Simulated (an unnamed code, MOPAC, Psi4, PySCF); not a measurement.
System: C3H2F2O, net charge 0, singlet state. SMILES: FC1(F)C=CO1
Geometry: optimised at B3LYP-D3(BJ)/def2-TZVP (unnamed code).

Wanted: vertical ionisation energy to the doublet, in eV. Conventions: PM7 with its own dispersion and hydrogen-bond terms; valence correlation only; spin-orbit terms left out; 6-311+G** with 5d; non-relativistic; six Cartesian d functions in 6-31G* and its kin unless marked 5d; no dispersion term unless named; each state is the SCF solution reached for its charge and spin; open shells spin-unrestricted. Ab initio and DFT rows: single points at B3LYP-D3(BJ) geometries (unnamed code). Semi-empirical rows: differences of heats of formation at the shared geometry for vertical values.

| level | program | vertical ionisation energy to the doublet (eV) |
|---|---|---|
| PM3 | MOPAC | 10.53 |
| PM6 | MOPAC | 10.20 |
| PM7 | MOPAC | 10.37 |
| MNDO | MOPAC | 10.45 |
| HF/6-31G* | unnamed code | 9.00 |
| HF/6-311+G** | unnamed code | 9.19 |
| PBE/6-31G* | unnamed code | 9.50 |
| PBE/6-311+G** | unnamed code | 9.90 |
| B3LYP/6-31G* | unnamed code | 9.71 |
| B3LYP/6-311+G** | unnamed code | 10.09 |
| M06-2X/6-31G* (5d) | PySCF | 9.97 |
| wB97X-D/6-31G* | Psi4 | 9.80 |
| MP2/6-31G* | unnamed code | 9.72 |
| B3LYP/def2-TZVPD | unnamed code | 10.00 |

No value to compare with is used here. The 13 habitual levels span 9.00 (HF/6-31G*) to 10.53 eV (PM3); B3LYP/def2-TZVPD gives 10.00.

The levels are drawn from those run, B3LYP/6-31G* more often than the rest, none by its result; left out are runs that failed, that the program found above a lower state of the same kind, or whose <S^2> lies over 0.5 above the pure value.
